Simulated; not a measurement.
Reactions of `[F][Al]([F])[S][AlH2]`.

Calculated with an electronic-structure code (gas phase, PBE0-D4/def2-TZVP geometries, no zero-point term in ΔE). CCSD(T)/CBS is the MP2 limit (def2-TZVPP, def2-QZVPP) plus CCSD(T) − MP2 in def2-TZVPP, frozen cores. This one scheme is used for every species. Functionals use def2-TZVPP. One conformer a species, not always the lowest. Close contacts that the SMILES don't draw, and that count in the energies: Al···F 1.99 Å in `[F][Al]([F])[S][AlH2]`.

```tsv
reaction	CCSD(T)/CBS(def2) (kJ/mol)
`[F][Al]([F])[S][AlH2]` + `O[SiH](O)[SiH3]` → `O[SiH]([SiH3])[O][AlH2]` + `[F][Al]([F])[SH]`	-14
`[F][Al]([F])[S][AlH2]` + `NC(O)=S` → `NC(=S)[O][AlH2]` + `[F][Al]([F])[SH]`	40
`[F][Al]([F])[S][AlH2]` + HCl → `[F][Al]([F])[Cl]` + `[AlH2][SH]`	-15
`[F][Al]([F])[S][AlH2]` + CH₃NH₂ → `C[NH][Al]([F])[F]` + `[AlH2][SH]`	?
`[F][Al]([F])[S][AlH2]` + CH₃OH → `C[O][Al]([F])[F]` + `[AlH2][SH]`	?
`[F][Al]([F])[S][AlH2]` + `O[SiH2]S` → `[AlH2][O][SiH2]S` + `[F][Al]([F])[SH]`	-15
`[F][Al]([F])[S][AlH2]` + silanol → `[F][Al]([F])[O][SiH3]` + `[AlH2][SH]`	?
`[F][Al]([F])[S][AlH2]` + `[AlH2][SH]` → `[AlH2][S][AlH2]` + `[F][Al]([F])[SH]`	24
`[F][Al]([F])[S][AlH2]` + H₂ → `[F][AlH][F]` + `[AlH2][SH]`	116
`[F][Al]([F])[S][AlH2]` + `CC(N)=S` → `CC(=S)[NH][AlH2]` + `[F][Al]([F])[SH]`	56
```

Task: Fill in the missing values. (Estimate.)

Result: the program gave: `[F][Al]([F])[S][AlH2]` + CH₃NH₂ → `C[NH][Al]([F])[F]` + `[AlH2][SH]`: +47.0 kJ/mol; `[F][Al]([F])[S][AlH2]` + CH₃OH → `C[O][Al]([F])[F]` + `[AlH2][SH]`: +10.3 kJ/mol; `[F][Al]([F])[S][AlH2]` + silanol → `[F][Al]([F])[O][SiH3]` + `[AlH2][SH]`: -17.1 kJ/mol.

Largest T1 diagnostic: 0.017, for `CC(=S)[NH][AlH2]`.

Wall-clock times of runs on species here (2 to 12 atoms): PBE0-D4/def2-TZVPP single point (22 runs), 0.05 to 5 s each on 2 to 4 threads; PBE0-D4/def2-TZVP vibrational analysis (20 runs), 0.15 s to 3.8 min each on 2 to 4 threads, plus one NVIDIA H100 GPU for one of the runs. They ran on various AMD EPYC and Arm Neoverse processors (where recorded). Some hosts and some GPUs were shared, so the times are rough. The program was a development build.
